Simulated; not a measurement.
Two structures of CH₇AlO₃, closed shell, reached by relaxing down either side of one saddle point (PBE0-D4/def2-TZVP). Energies are electronic, without zero-point energy. Program: an electronic-structure code. Basis: def2-TZVPP and def2-QZVPP. Cores are frozen in the correlated methods. Extrapolation: Hartree–Fock as exp(−7.88 √X), correlation as X^−2.97. First:

Al1  (-0.813, -0.408, 0.894)
H2  (-0.432, -0.752, 2.392)
O3  (-0.829, -1.728, -0.204)
O4  (-1.860, 0.934, 0.552)
H5  (0.195, 1.452, -0.112)
O6  (0.672, 0.663, 0.182)
C7  (1.590, 0.190, -0.811)
H8  (-1.460, -1.772, -0.920)
H9  (-2.532, 1.241, 1.155)
H10  (2.343, 0.956, -0.998)
H11  (2.061, -0.700, -0.403)
H12  (1.065, -0.076, -1.728)
(Å)

Second:

```xyz
12
angstrom
Al -0.5928 -0.6085 0.0456
H -0.1300 0.5225 2.0954
O -0.8847 -2.1636 0.6425
O -1.7539 0.6221 -0.0749
H 0.2505 -0.1112 2.2369
O 0.9182 -0.3351 -0.6280
C 1.5131 0.7695 -1.2418
H -1.7227 -2.4566 0.9915
H -2.6697 0.5412 0.1797
H 2.3505 1.1352 -0.6366
H 1.9096 0.4843 -2.2221
H 0.8119 1.6000 -1.3882
```

Problem. Which bonds change from the first to the second?

Solution. AlH₃O₂ ([OH][AlH][OH]) + CH₄O ([CH3][OH]) → CH₅AlO₃ ([CH3][O][Al]([OH])[OH]) + H₂; bonds formed: H2–H5; dative contacts that become bonds: Al1–O6; bonds broken: Al1–H2, H5–O6.

Problem. Give the saddle point's structure and its height above each. (To be estimated.)

Solution. Computed: 86.3 kJ/mol above the first and 96.9 kJ/mol above the second (CCSD(T) at an estimated basis limit (MP2 extrapolated from triple and quadruple zeta, plus CCSD(T) − MP2 in triple zeta)).
Al1  (-0.692, -0.510, 0.552)
H2  (0.086, 0.225, 1.956)
O3  (-1.044, -2.125, 0.918)
O4  (-1.737, 0.562, -0.254)
H5  (0.798, 0.255, 1.175)
O6  (1.008, -0.133, 0.023)
C7  (1.426, 0.780, -0.979)
H8  (-1.779, -2.619, 0.563)
H9  (-2.689, 0.534, -0.213)
H10  (2.464, 1.063, -0.795)
H11  (1.363, 0.293, -1.953)
H12  (0.796, 1.673, -0.993)
(Å)

No T1 diagnostic of these runs exceeds 0.013.

The step is the kind of ligand exchange by which a precursor binds to a hydroxyl group, or is hydrolysed, in atomic layer deposition of oxides.

Labels in which every atom is bracketed show which atoms are joined, not bond orders.

For scale, one of the runs: CCSD(T)/def2-TZVPP, 264 basis functions, launched by `dft run in.yaml --threads 8 --pin off --events-out ev --progress --plain --max-ram 19148MiB`. Hardware: 8 CPU threads of an Intel Xeon Platinum 8259CL, shared host. Wall time 61 s; peak host memory 6.7 GiB.
